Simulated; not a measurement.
Results of a calculation; reference values are marked as such.
Species: Pa II. Configuration: [Rn] 5f2 6d0.5 7s1.5 (fractional occupations, a model configuration). Level of theory: scalar-relativistic Kohn-Sham, LDA (Slater exchange, Perdew-Wang correlation), spin-polarised, spherical densities, point nucleus; open shells are filled with parallel spins first (spin-orbit coupling, left out, can overturn this in heavy ions) (a radial shooting solver on a logarithmic mesh with Libxc functionals).

Local quantities along the radius. ELF = 1/(1 + alpha^2) is the electron localisation function; alpha = (tau - tau_W)/tau_unif compares the Pauli kinetic energy density with that of the uniform gas (summed over spins). tau is taken from the large components.

| r (bohr) | ELF | alpha |
|---|---|---|
| 0.001036 | 1.000 | 0.02126 |
| 0.001427 | 0.999 | 0.02501 |
| 0.001965 | 0.999 | 0.03094 |
| 0.002684 | 0.998 | 0.04054 |
| 0.003697 | 0.997 | 0.05819 |
| 0.005091 | 0.991 | 0.09320 |
| 0.006955 | 0.973 | 0.1680 |
| 0.009578 | 0.888 | 0.3542 |
| 0.01319 | 0.612 | 0.7955 |
| 0.01802 | 0.351 | 1.359 |
| 0.02482 | 0.423 | 1.167 |
| 0.0339 | 0.681 | 0.6841 |
| 0.04669 | 0.722 | 0.6212 |
| 0.0643 | 0.439 | 1.130 |
| 0.08784 | 0.412 | 1.194 |
| 0.121 | 0.696 | 0.6616 |
| 0.1666 | 0.499 | 1.002 |
| 0.2276 | 0.361 | 1.331 |
| 0.3134 | 0.710 | 0.6384 |
| 0.4316 | 0.501 | 0.9984 |
| 0.5896 | 0.377 | 1.286 |
| 0.812 | 0.645 | 0.7418 |
| 1.118 | 0.395 | 1.238 |
| 1.528 | 0.509 | 0.9817 |
| 2.104 | 0.529 | 0.9433 |
| 2.897 | 0.234 | 1.810 |
| 3.958 | 0.330 | 1.426 |
| 5.451 | 0.473 | 1.056 |
| 7.506 | 0.119 | 2.722 |
| 10.25 | 0.002 | 25.05 |

On this mesh the ELF has minima near r = 0.021, 0.075, 0.20, 0.50, 1.3, 3.4 bohr, which separate the shells, and maxima near 0.040 (0.74), 0.12 (0.70), 0.31 (0.71), 0.81 (0.65), 1.8 (0.59), 5.5 (0.47).

Time and hardware: the run behind this took 0.52 s of wall time on one thread (processor not recorded).
